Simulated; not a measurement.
Program: an electronic-structure code. Geometries: PBE0-D4/def2-TZVP. ΔE: electronic, gas phase. CCSD(T)/CBS is the MP2 limit (def2-TZVPP, def2-QZVPP) plus CCSD(T) − MP2 in def2-TZVPP, frozen cores. This one scheme is used for every species. Functionals use def2-TZVPP. B3LYP here is the variant with VWN-RPA as its local correlation; programs differ in this. For Ge outer-core shells are correlated without core-valence functions, which leaves a few kJ/mol of doubt a bond. Scalar relativity is left out up to krypton. Each species was taken in one conformer, which may not be the lowest.

`C=[CH][GeH2][OH]` + `BC=C` → `C=[CH][GeH2][CH]=C` + `BO`  (redistribution)

`C=[CH][GeH2][OH]`:

Z-matrix (Å, degrees):
```
Ge
C 1 1.938
O 1 1.785 2 108.4
H 1 1.544 2 110.6 3 -120.4
H 1 1.535 2 112.8 3 115.1
C 2 1.328 1 121.7 3 -8.1
H 2 1.088 1 118.9 3 171.6
H 3 0.959 1 112.2 2 -74.6
H 6 1.087 2 122.0 1 179.7
H 6 1.086 2 121.5 1 -0.6
```

`BC=C`:

Z-matrix (Å, degrees):
```
B
C 1 1.534
H 1 1.197 2 122.0
H 1 1.199 2 118.7 3 180.0
C 2 1.339 1 120.5 3 180.0
H 2 1.089 1 121.7 3 -0.0
H 5 1.086 2 120.6 1 0.0
H 5 1.087 2 123.0 1 -180.0
```

`C=[CH][GeH2][CH]=C`:

Cartesian coordinates in Å:
```
C 0.665 -1.705 0.808
C 1.400 -0.791 0.186
Ge 0.856 1.057 -0.072
C -1.075 1.200 -0.241
C -1.858 0.227 -0.691
H 1.015 -2.724 0.946
H -0.318 -1.478 1.210
H 2.378 -1.082 -0.194
H 1.318 1.923 1.118
H 1.546 1.610 -1.335
H -1.530 2.147 0.039
H -2.933 0.356 -0.787
H -1.464 -0.741 -0.987
```

`BO`:

Z-matrix (Å, degrees):
```
B
O 1 1.348
H 1 1.196 2 116.8
H 1 1.202 2 120.7 3 -180.0
H 2 0.961 1 113.5 3 180.0
```

Question: Is it downhill or uphill in electronic energy at CCSD(T)/CBS, and by how much? (Best estimate.)

Answer: Computed: Downhill: ΔE = -79.0 kJ/mol.

Question: What do these levels give: PBE-D4, r2SCAN-D4, PBE0-D4, B3LYP-D4, PBE, B3LYP, HF/def2-TZVPP, HF/def2-QZVPP, MP2/def2-QZVPP, SCS-MP2/def2-QZVPP, HF/CBS(def2), CCSD/CBS(def2)? (Estimate.)

Answer: The calculation gave: PBE-D4 -79.9, r2SCAN-D4 -75.3, PBE0-D4 -78.6, B3LYP-D4 -76.5, PBE -76.6, B3LYP -71.3, HF/def2-TZVPP -60.3, HF/def2-QZVPP -59.4, MP2/def2-QZVPP -79.7, SCS-MP2/def2-QZVPP -75.4, HF/CBS(def2) -59.3, CCSD/CBS(def2) -77.0 kJ/mol.

Largest T1 diagnostic among the species: 0.014.

In def2-TZVPP, CCSD(T) changes the Hartree–Fock value by −19.8 kJ/mol (the triples alone add −2.0 kJ/mol) and MP2 changes it by −20.4 kJ/mol. The D4 term adds −5.2 kJ/mol with B3LYP and −3.2 kJ/mol with PBE0; it sums over pairs of atoms, weighted by their polarisabilities, and B3LYP, whose exchange is more repulsive, gets the larger term.

Wall times of runs on species here (5 to 13 atoms): PBE-D4/def2-TZVPP single point (4 runs), 0.75 to 4.9 s each on 2 to 4 threads; B3LYP-D4/def2-TZVPP single point (4 runs), 0.85 to 7 s each on 2 to 4 threads; r2SCAN-D4/def2-TZVPP single point (4 runs), 1.5 to 6 s each on 2 to 4 threads; MP2/def2-QZVPP single point (3 runs), 17 to 47 s each on 2 to 4 threads; PBE0-D4/def2-TZVP vibrational analysis (2 runs), 13 to 58 s each on 2 threads; CCSD(T)/def2-TZVPP single point (4 runs), 2.5 s to 4.4 min each on 2 to 4 threads. They ran on Arm Neoverse V2 or Intel Xeon Platinum 8375C (where recorded). Some hosts were shared, and the program was a development build.
